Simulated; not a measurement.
Reactions of `[F][AlH][F]`.

Calculated with an electronic-structure code (gas phase, PBE0-D4/def2-TZVP geometries, no zero-point term in ΔE). CCSD(T)/CBS adds triple-zeta CCSD(T) − MP2 to the extrapolated MP2 energy (def2 sets, frozen cores). Small cases extrapolate CCSD(T) itself. DFT in def2-TZVPP. For Ge outer-core shells are correlated without core-valence functions, which leaves a few kJ/mol of doubt a bond. Scalar relativity is left out up to krypton. Each species was taken in one conformer, which may not be the lowest. Close contacts that the SMILES don't draw, and that count in the energies: Al···F 1.96 Å in `FC[S][AlH][F]`.

```json
{"reaction": "`[F][AlH][F]` + `N=C=O` → `O=C=[N][AlH][F]` + H–F", "ωB97X-V (eV)": "0.43", "CCSD/CBS(def2) (eV)": "0.41", "PBE-D4 (eV)": "0.45", "ωB97M-V (eV)": "0.43", "CCSD(T)/CBS(def2) (eV)": "0.41"}
{"reaction": "`[F][AlH][F]` + `FCS` → `FC[S][AlH][F]` + H–F", "ωB97X-V (eV)": "0.65", "CCSD/CBS(def2) (eV)": "0.64", "PBE-D4 (eV)": "0.62", "ωB97M-V (eV)": "0.62", "CCSD(T)/CBS(def2) (eV)": "0.59"}
{"reaction": "`[F][AlH][F]` + `CCCOC` → `CO[CH2][AlH][F]` + `CCF`", "ωB97X-V (eV)": "2.59", "CCSD/CBS(def2) (eV)": "2.76", "PBE-D4 (eV)": "2.45", "ωB97M-V (eV)": "2.60", "CCSD(T)/CBS(def2) (eV)": "2.74"}
{"reaction": "`[F][AlH][F]` + `N[SiH2]N` → `N[SiH2][NH][AlH][F]` + H–F", "ωB97X-V (eV)": "0.88", "CCSD/CBS(def2) (eV)": "0.87", "PBE-D4 (eV)": "0.83", "ωB97M-V (eV)": "0.87", "CCSD(T)/CBS(def2) (eV)": "0.84"}
{"reaction": "`[F][AlH][F]` + `CN[SiH3]` → `C[N]([SiH3])[AlH][F]` + H–F", "ωB97X-V (eV)": "0.93", "CCSD/CBS(def2) (eV)": "0.92", "PBE-D4 (eV)": "0.86", "ωB97M-V (eV)": "0.92", "CCSD(T)/CBS(def2) (eV)": "0.88"}
{"reaction": "`[F][AlH][F]` + H₂S → `[F][AlH][SH]` + H–F", "ωB97X-V (eV)": "0.76", "CCSD/CBS(def2) (eV)": "0.77", "PBE-D4 (eV)": "0.65", "ωB97M-V (eV)": "0.76", "CCSD(T)/CBS(def2) (eV)": "0.73"}
{"reaction": "`[F][AlH][F]` + `[CH3][AlH][CH2][GeH3]` → `[CH3][AlH][AlH][F]` + `F[CH2][GeH3]`", "ωB97X-V (eV)": "3.08", "CCSD/CBS(def2) (eV)": "3.28", "PBE-D4 (eV)": "2.93", "ωB97M-V (eV)": "3.26", "CCSD(T)/CBS(def2) (eV)": "3.29"}
{"reaction": "`[F][AlH][F]` + `NB1C[SiH2]1` → `[NH2][Al]([F])[F]` + `B1C[SiH2]1`", "ωB97X-V (eV)": "0.47", "CCSD/CBS(def2) (eV)": "0.36", "PBE-D4 (eV)": "0.47", "ωB97M-V (eV)": "0.42", "CCSD(T)/CBS(def2) (eV)": "0.34"}
```

Largest T1 diagnostic: 0.018, for `N=C=O`.

Extrapolated directly: `[F][AlH][F]` + `N=C=O` → `O=C=[N][AlH][F]` + H–F; `[F][AlH][F]` + H₂S → `[F][AlH][SH]` + H–F.

Wall times of runs on species here (2 to 15 atoms): PBE-D4/def2-TZVPP single point (21 runs), 0.2 to 4.6 s each; PBE0-D4/def2-TZVPP single point (21 runs), 0.15 to 5.5 s each; wB97X-V/def2-TZVPP single point (21 runs), 0.4 to 12 s each; wB97M-V/def2-TZVPP single point (21 runs), 0.55 to 17 s each; PBE0-D4/def2-TZVP relaxation (21 runs), 0.6 s to 5.3 min each; PBE0-D4/def2-TZVP vibrational analysis (17 runs), 1.2 s to 3.6 min each. They ran on 2 to 4 threads of various AMD EPYC and Arm Neoverse processors (where recorded). Some hosts were shared with other jobs. The program was a development build.
